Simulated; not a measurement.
Computed order of ionisation of astatine. At each step one electron was removed from each of the four highest sub-shells of the ion before, moves of one valence electron (up to charge 6) and the configuration listed by NIST were tried, and the lowest configuration was kept. Method: scalar-relativistic Kohn-Sham, r2SCAN, spin-polarised, spherical densities, finite nucleus; meta-GGA in the generalised Kohn-Sham scheme; Fermi nuclear charge, rms radius of each element as measured or else 0.836 A^(1/3) + 0.57 fm; computed with a radial shooting solver on a logarithmic mesh with Libxc functionals. Open shells are filled with parallel spins first.

species  lowest configuration found  NIST configuration  margin to the next tried (eV)  IE (eV)  NIST IE (eV)       kind
At                         [Hg] 6p5                same                         12.954   10.008         9.318       exp.
At+                        [Hg] 6p4                same                         13.698   17.255         17.88  semi-emp.
At2+                       [Hg] 6p3                same                         14.651   28.954         26.58  semi-emp.
At3+                       [Hg] 6p2                same                         11.572   38.015        39.650  semi-emp.
At4+                       [Hg] 6p1                same                         13.251   47.097        50.390  semi-emp.
At5+                           [Hg]                same                         15.461   74.289            72     theory
At6+             [Xe] 4f14 5d10 6s1                same                         18.227   87.523            85     theory
At7+                 [Xe] 4f14 5d10                same                         30.419   133.37           130     theory
At8+                  [Xe] 4f14 5d9                same                         81.680   152.67           149     theory
At9+                  [Xe] 4f14 5d8                same                         83.000   172.45           169     theory
At10+                 [Xe] 4f14 5d7                same                         84.358   192.61           192     theory
At11+                 [Xe] 4f14 5d6                same                         85.782   212.95           212     theory
At12+                 [Xe] 4f14 5d5                same                         87.381   242.14           236     theory
At13+                 [Xe] 4f14 5d4                same                         80.373   264.23           263     theory

Reference values: NIST Atomic Spectra Database (exp. = measured, semi-emp. = semi-empirical, theory = theoretical value adopted there). Open shells are spherical and high-spin; term and fine-structure splittings are not resolved. Spin-orbit splitting is averaged out at the scalar-relativistic level.

Beside tabulated values, note that scalar-relativistic runs lack spin-orbit coupling.

Timing: 15 timed runs behind this took 0.21 to 2.8 s of wall time each (median 0.23 s), on one thread (processor not recorded).
